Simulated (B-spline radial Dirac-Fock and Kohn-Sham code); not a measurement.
# X-ray scattering factor of Es¹⁴⁺

System: Es¹⁴⁺ in the configuration [Xe] 4f14 5d10 5f4 6s2 6p1.

Level of theory: Dirac-Fock densities; an atomic code on a B-spline grid. f₀ is the Fourier transform of the spherical electron density, S the Waller-Hartree incoherent function, and s = sin θ/λ. The electron scattering factor follows from the Mott-Bethe formula f_e = 0.023934 Å⁻¹·(Z − f₀)/s².

```csv
s (Å⁻¹),f₀,S,f_e (Å)
0,85.000,0.000,–
0.05,84.606,0.377,137.801
0.1,83.451,1.449,37.215
0.15,81.610,3.060,18.498
0.2,79.198,5.007,11.848
0.25,76.352,7.099,8.673
0.3,73.217,9.194,6.857
0.35,69.930,11.216,5.680
0.4,66.611,13.145,4.845
0.45,63.352,14.991,4.213
0.5,60.224,16.777,3.712
0.6,54.507,20.229,2.958
0.7,49.587,23.538,2.414
0.8,45.409,26.678,2.004
0.9,41.848,29.638,1.689
1,38.771,32.429,1.442
1.1,36.065,35.047,1.245
1.2,33.639,37.471,1.086
1.4,29.387,41.682,0.850
1.6,25.732,45.140,0.685
1.8,22.603,48.094,0.564
2,20.007,50.740,0.473
2.5,15.666,56.553,0.319
3,13.316,61.431,0.228
3.5,11.642,65.293,0.171
4,10.089,68.225,0.133
5,7.418,72.302,0.088
6,5.777,75.102,0.062
```

f₀ starts at the number of electrons, 85, and has fallen to half at s ≈ 0.88 Å⁻¹. The sum of ⟨r²⟩ over the electrons is 21.50 bohr². For an ion f_e diverges as s goes to zero, because of the net charge.

Values without a named source are computed, but for edge energies of neutral atoms, which are taken from tables.
